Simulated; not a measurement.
`C[CH2][ZnH]` + `N=CO` → `O/C=[N]/[ZnH]` + ethane at 500 K and 1 bar (ligand exchange at a Zn–C bond).

Isolated molecules relaxed with PBE0-D4/def2-TZVP; ΔE leaves out vibrations. CCSD(T)/CBS adds triple-zeta CCSD(T) − MP2 to the extrapolated MP2 energy (def2 sets, frozen cores). This one scheme is used for every species. Scalar relativity is left out up to krypton. Each species was taken in one conformer, which may not be the lowest.

```tsv
species	CCSD(T)/CBS energy (Eh)	H − E (kJ/mol)	S (J/(mol·K))
`C[CH2][ZnH]`	-1858.07157	219.3	345.1
`N=CO`	-169.71775	145.0	280.5
`O/C=[N]/[ZnH]`	-1948.09320	144.5	353.5
`CC`	-79.71954	220.5	259.9
```

H − E and S are ideal-gas, rigid-rotor, harmonic terms from PBE0-D4/def2-TZVP, for one conformer and one mirror image of each species. 1 Eh = 2625.50 kJ/mol, R = 8.31446 J/(mol·K).

Problem. By hand: ΔE, ΔH, ΔS and ΔG.

Solution. ΔE = (-1948.09320) + (-79.71954) − (-1858.07157) − (-169.71775) = -0.02342 Eh = -61.5 kJ/mol. Δ(H − E) = 144.5 + 220.5 − 219.3 − 145.0 = 0.7, so ΔH = -60.8 kJ/mol. ΔS = 353.5 + 259.9 − 345.1 − 280.5 = -12.2 J/(mol·K). ΔG = -60.8 − 500 × (-12.2)/1000 = -54.7 kJ/mol.

Problem. By hand: the equilibrium constant, and the temperature at which ΔG would vanish if ΔH and ΔS stayed fixed.

Solution. log₁₀ K = −ΔG/(RT ln 10) = 5.7. ΔG = 0 at ΔH/ΔS = 4984 K, far beyond where these terms or the molecules hold.

The number of gas molecules stays the same, so ΔS is small and ΔH decides. A doubt of 5 kJ/mol in ΔE shifts log₁₀ K by 0.5 here. Other conformers and mirror images would add mixing entropy, several J/(mol·K) or more a flexible species. These are equilibria of isolated gas molecules and say nothing of rates. Largest T1 diagnostic: 0.017 (customary marks: 0.02 for closed shells, 0.045 for open ones).

Wall-clock times of runs on species here (6 to 9 atoms): PBE0-D4/def2-TZVP relaxation (4 runs), 2.7 to 27 s each; PBE0-D4/def2-TZVP vibrational analysis (4 runs), 20 to 71 s each. They ran on 2 to 4 threads of Arm Neoverse V2 or Intel Xeon 6975P-C (where recorded). Some hosts were shared, so the times are rough. The program was a development build.
